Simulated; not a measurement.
Z-matrix (Å, degrees):
```
C
C 1 1.3405
H 2 1.0917 1 135.97
C 1 1.4833 2 138.55 3 0.00
H 4 1.1009 1 110.41 2 121.33
H 4 1.1009 5 106.37 1 -119.80
H 4 1.1009 5 108.71 6 -116.90
Si 2 1.8197 3 155.04 1 -180.00
H 8 1.4937 2 121.62 3 -75.86
H 8 1.4937 9 111.32 2 -154.33
```
Charge 0, multiplicity 1.

These are frozen-core CCSD(T)/cc-pVTZ // PBE-D3(BJ)/def2-TZVP in values and carry that method's errors.

The HF energy is -406.00831 Ha and the MP2 correlation energy is -0.61153 Ha.

**Question.** Estimate the CCSD correlation energy, the (T) correction, the total energy and the T1 diagnostic.

**Answer.** 
CCSD correlation energy: -0.65007 Ha
(T) correction: -0.03040 Ha
CCSD(T) total energy: -406.68878 Ha
T1 diagnostic: 0.012
